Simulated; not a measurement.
```yaml
crystal:
  periodic: [false, false, false]
  atoms:
    - {symbol: N, position_ang: [0.450218, 0.936160, 0.187172]}
    - {symbol: C, position_ang: [-0.577106, 0.342688, -0.443371]}
    - {symbol: B, position_ang: [0.807044, -0.353286, -0.363921]}
    - {symbol: C, position_ang: [-0.698416, -1.083300, 0.166040]}
    - {symbol: H, position_ang: [0.218016, 1.221640, 1.297348]}
    - {symbol: H, position_ang: [0.747652, 1.904709, -0.084458]}
    - {symbol: H, position_ang: [-1.171219, 0.812385, -1.087958]}
    - {symbol: H, position_ang: [1.805600, -0.876963, -0.766789]}
    - {symbol: H, position_ang: [-1.012377, -1.670070, -0.225936]}
    - {symbol: H, position_ang: [-0.923375, -0.884254, 1.394285]}
basis:
  gaussian: {orbitals: def2-SVPD}
hamiltonian: {xc: {name: M06-2X}, dispersion: d4}
output: {forces: true}
```

```sh
$ dft run in.yaml --threads 2 --pin off --events-out ev --progress --plain --max-ram 4352MiB
```

Question: How does the program answer? (Best estimate.)

Answer: the program gave: The input was rejected before any iteration.
```
Error: YAML parse error: error: line 16 column 19: hamiltonian.xc: no functional is named "M06-2X"; the names, which are not case-sensitive, are SVWN5, SPW92, PBE, PBE0, PBEsol, revPBE, revPBE0, RPBE, rPW86-PBE, HSE06, wPBEh, LC-wPBE, HISS, HF, BLYP, B3LYP, B3LYP5, BHLYP, CAM-B3LYP, r2SCAN, r2SCANh, r2SCAN0, r2SCAN50, B97, wB97, wB97X, wB97X-V, B97M-V, wB97M-V, B2PLYP, B2GP-PLYP, PBE0-DH, PBE-QIDH
14 | basis:
15 |   gaussian: {orbitals: def2-SVPD}
16 | hamiltonian: {xc: {name: M06-2X}, dispersion: d4}
17 | output: {forces: true}
```

HSE06 is defined as in plane-wave codes.
